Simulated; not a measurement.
Task: Species: Lr14+. Configuration: [Hg] 5f8 6p1. Calculated with a radial shooting solver on a logarithmic mesh with Libxc functionals: Dirac Kohn-Sham, PBE, spin-unpolarised, spherical densities, point nucleus; open shells fill j = l - 1/2 first. Some entries of the table are withheld. Estimate them.

orbital  occ.  eigenvalue (Ry)  <1/r> (bohr^-1)
1s1/2       2        -11327.52            154.8
2s1/2       2        -2228.737            40.21
2p1/2       2              (1)            39.97
2p3/2       4              (2)            26.01
3s1/2       2        -596.5626            14.34
3p1/2       2        -563.5844            14.19
3p3/2       4        -444.2163            10.47
3d3/2       4        -395.2410              (3)
3d5/2       6        -372.9390              (4)
4s1/2       2        -175.8815              (5)
4p1/2       2        -160.6296            6.005
4p3/2       4        -127.7469            4.736
4d3/2       4        -104.5662            4.566
4d5/2       6        -98.85010            4.338
4f5/2       6        -68.33294              (6)
4f7/2       8        -66.71435              (7)
5s1/2       2        -55.89048            2.811
5p1/2       2        -49.48390            2.694
5p3/2       4        -40.57245            2.214
5d3/2       4        -31.31275            2.018
5d5/2       6        -29.95767            1.931
6s1/2       2        -22.30048            1.332
6p1/2       1        -19.92318            1.250
5f5/2       6              (8)            1.592
5f7/2       2              (9)            1.564
6p3/2       0        -17.56703            1.076
6d3/2       0             (10)           0.9518
6d5/2       0             (11)           0.9242
7s1/2       0        -12.13224           0.7571
7p1/2       0        -11.09431           0.7180
7p3/2       0        -10.12742           0.6480

Result: 
(1) 2p1/2 eigenvalue (Ry): -2155.281
(2) 2p3/2 eigenvalue (Ry): -1652.089
(3) 3d3/2 <1/r> (bohr^-1): 10.38
(4) 3d5/2 <1/r> (bohr^-1): 9.734
(5) 4s1/2 <1/r> (bohr^-1): 6.135
(6) 4f5/2 <1/r> (bohr^-1): 4.109
(7) 4f7/2 <1/r> (bohr^-1): 4.024
(8) 5f5/2 eigenvalue (Ry): -19.16928
(9) 5f7/2 eigenvalue (Ry): -18.89394
(10) 6d3/2 eigenvalue (Ry): -14.25096
(11) 6d5/2 eigenvalue (Ry): -13.90053

The run behind this took 0.19 s of wall time on one thread (processor not recorded).
